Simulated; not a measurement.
Reactions of `C=C[N]([GeH3])[SiH2]Cl`.

Gas-phase electronic energies from the program, PBE0-D4/def2-TZVP geometries. CCSD(T)/CBS is the MP2 limit (def2-TZVPP, def2-QZVPP) plus CCSD(T) − MP2 in def2-TZVPP, frozen cores. This one scheme is used for every species. DFT in def2-TZVPP. For Ge outer-core shells are correlated without core-valence functions, which leaves a few kJ/mol of doubt a bond. Scalar relativity is left out up to krypton. One conformer a species, not always the lowest.

```csv
reaction,ωB97X-V (kJ/mol),CCSD/CBS(def2) (kJ/mol)
`C=C[N]([GeH3])[SiH2]Cl` + `O[SiH2]O` → `O[SiH2][O][GeH3]` + `C=CN[SiH2]Cl`,-31,-26
`C=C[N]([GeH3])[SiH2]Cl` + `BN(C)[SiH3]` → `CN([SiH3])[SiH2]Cl` + `B[N]([GeH3])C=C`,-1,-2
`C=C[N]([GeH3])[SiH2]Cl` + `CCCCCCCC` → `C=CCCCCCCCC` + `Cl[SiH2][NH][GeH3]`,2,2
`C=C[N]([GeH3])[SiH2]Cl` + `CBS` → `CB[S][GeH3]` + `C=CN[SiH2]Cl`,-33,-30
`C=C[N]([GeH3])[SiH2]Cl` + `BO` → `B[O][GeH3]` + `C=CN[SiH2]Cl`,-17,-12
`C=C[N]([GeH3])[SiH2]Cl` + `F[SiH](F)S` → `F[SiH](F)[S][GeH3]` + `C=CN[SiH2]Cl`,-46,-43
`C=C[N]([GeH3])[SiH2]Cl` + `CN[SiH3]` → `CN([SiH3])[SiH2]Cl` + `C=C[NH][GeH3]`,-4,-1
`C=C[N]([GeH3])[SiH2]Cl` → `C=C[NH][GeH3]` + `[SiH]Cl`,274,267
`C=C[N]([GeH3])[SiH2]Cl` → `C=CN[SiH2]Cl` + `[GeH2]`,182,175
`C=C[N]([GeH3])[SiH2]Cl` + `[SiH3]S` → `[SiH3]S[SiH2]Cl` + `C=C[NH][GeH3]`,1,6
```

Give the CCSD(T)/CBS values in the same order. (Estimate.)

Computed: -22, -1, 3, -28, -8, -41, 0, 272, 183, 6 kJ/mol.

Largest T1 diagnostic: 0.014, for `BO`.

Wall times of runs on species here (3 to 30 atoms): PBE0-D4/def2-TZVPP single point (22 runs), 0.55 to 12 s each on 2 to 6 threads, plus one NVIDIA H100 GPU for 4 of the runs; PBE0-D4/def2-TZVP vibrational analysis (15 runs), 3 s to 3.8 min each on 2 to 4 threads. They ran on various AMD EPYC, Arm Neoverse and Intel Xeon processors (where recorded). Some hosts and some GPUs were shared, so the times are rough. The program was a development build.
